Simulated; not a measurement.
A nudged elastic band was laid between two geometries of CH7AsSeSi (11 atoms, charge 0, multiplicity 1).

Computed with RKS PBE0-D4/def2-SVP.

```
movable images  : 9
climbing image  : yes
spring          : 5.0 eV/Å²
optimiser       : quadratic models (default)
start path      : through a guess of the saddle point
force threshold : 0.03 eV/Å
iteration limit : 34
end points      : relaxed
```

First end point:

```xyz
11
Properties=species:S:1:pos:R:3
C -0.788 1.207 0.099
Si 0.130 -0.181 -0.770
As 2.075 -0.915 0.374
Se -1.221 -2.000 -1.134
H -0.137 2.089 0.205
H -1.682 1.492 -0.476
H -1.107 0.892 1.104
H 0.528 0.230 -2.151
H 1.264 -1.156 1.646
H 2.440 0.504 0.816
H -1.437 -2.221 0.306
```

Last end point:

```xyz
11
Properties=species:S:1:pos:R:3
C -1.027 1.212 0.155
Si 0.114 -0.111 -0.530
As 1.612 -0.813 1.170
Se -1.040 -1.949 -1.273
H -0.452 2.104 0.450
H -1.768 1.507 -0.604
H -1.567 0.841 1.040
H 0.810 0.371 -1.762
H 2.377 0.509 1.146
H 2.550 -1.457 0.157
H -1.544 -2.271 0.073
```

Problem. What changes between the two ends?

Solution. No bond is made or broken. The dihedral C1–Si2–As3–H10 goes from -38 to -163°.

Problem. Give the energies along the band, and the barrier.

Solution. The run converged. The highest image is number 5 of 0 to 10, 0.065 eV above the first end and 0.070 eV above the last; the last end lies 0.004 eV below the first. A vibrational analysis at the climbing image gives one clearly imaginary mode, 129i cm⁻¹: a first-order saddle point.

| image | path coordinate (Å) | energy (eV) | dihedral C1–Si2–As3–H10 (°) |
| --- | --- | --- | --- |
| 0 | 0.00 | 0.000 | -38 |
| 1 | 0.39 | 0.005 | -49 |
| 2 | 0.79 | 0.019 | -61 |
| 3 | 1.18 | 0.039 | -73 |
| 4 | 1.58 | 0.057 | -86 |
| 5 | 1.97 | 0.065 | -100 |
| 6 | 2.35 | 0.060 | -113 |
| 7 | 2.73 | 0.042 | -126 |
| 8 | 3.12 | 0.020 | -138 |
| 9 | 3.50 | 0.002 | -151 |
| 10 | 3.88 | -0.004 | -163 |

Problem. What is the geometry of the highest image?

Solution. 
```xyz
11
Properties=species:S:1:pos:R:3:forces:R:3
C -0.902 1.127 0.194 0.02 -0.03 0.00
Si 0.111 -0.210 -0.651 0.00 0.01 0.00
As 1.837 -1.045 0.773 0.00 0.00 0.00
Se -1.215 -1.936 -1.378 -0.01 0.01 0.00
H -0.262 1.982 0.461 0.00 0.01 0.00
H -1.708 1.472 -0.471 0.00 0.01 0.00
H -1.358 0.737 1.117 -0.01 0.01 0.00
H 0.711 0.288 -1.926 0.00 0.00 0.00
H 1.571 0.029 1.826 0.00 0.00 0.00
H 2.890 -0.178 0.090 0.00 0.00 0.00
H -1.608 -2.323 -0.013 0.01 -0.01 0.00
```

Problem. What are the harmonic wavenumbers there?

Solution. 129i, 89, 150, 172, 177, 186, 321, 415, 575, 592, 614, 682, 736, 773, 822, 881, 990, 1255, 1421, 1425, 2204, 2219, 2229, 2448, 3056, 3166, 3173 cm⁻¹.

Time of the run: 6.6 min on 2 threads of Arm Neoverse V1, on a shared host, peak memory 0.38 GiB.
